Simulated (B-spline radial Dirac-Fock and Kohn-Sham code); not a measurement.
**Scattering functions of Pu⁴⁺**

System: plutonium as Pu⁴⁺, [Rn] 5f4.

Method: configuration-average Dirac-Fock orbitals. Computed with a B-spline atomic structure program. f₀ is the Fourier transform of the spherical electron density, S the Waller-Hartree incoherent function, and s = sin θ/λ. The electron scattering factor follows from the Mott-Bethe formula f_e = 0.023934 Å⁻¹·(Z − f₀)/s².

```csv
s (Å⁻¹),f₀,S,f_e (Å),tabulated f₀
0,90.000,0.000,–,90.002
0.05,89.149,0.875,46.445,89.145
0.1,86.746,3.138,17.362,86.732
0.15,83.187,6.040,11.502,83.171
0.2,78.974,9.009,8.991,78.964
0.25,74.569,11.850,7.441,74.567
0.3,70.299,14.562,6.303,70.304
0.35,66.341,17.136,5.404,66.350
0.4,62.751,19.535,4.675,62.763
0.45,59.508,21.743,4.077,59.522
0.5,56.563,23.789,3.584,56.576
0.6,51.366,27.580,2.834,51.362
0.7,46.867,31.132,2.302,46.844
0.8,42.932,34.458,1.910,42.910
0.9,39.485,37.546,1.611,39.481
1,36.456,40.388,1.377,36.467
1.1,33.767,42.969,1.191,33.778
1.2,31.347,45.280,1.041,31.343
1.4,27.119,49.189,0.817,27.080
1.6,23.559,52.450,0.659,23.534
1.8,20.632,55.350,0.542,20.663
2,18.322,58.018,0.453,18.403
2.5,14.682,63.894,0.304,14.710
3,12.591,68.610,0.216,12.484
3.5,10.843,72.152,0.162,10.761
4,9.194,74.797,0.127,9.249
5,6.653,78.538,0.084,6.797
6,5.299,81.133,0.059,5.167
```

Tabulated f₀: the analytical fit of Waasmaier and Kirfel, Acta Cryst. A51, 416 (1995). These are calculations too.

f₀ starts at the number of electrons, 90, and has fallen to half at s ≈ 0.75 Å⁻¹. The sum of ⟨r²⟩ over the electrons is 46.93 bohr². For an ion f_e diverges as s goes to zero, because of the net charge.
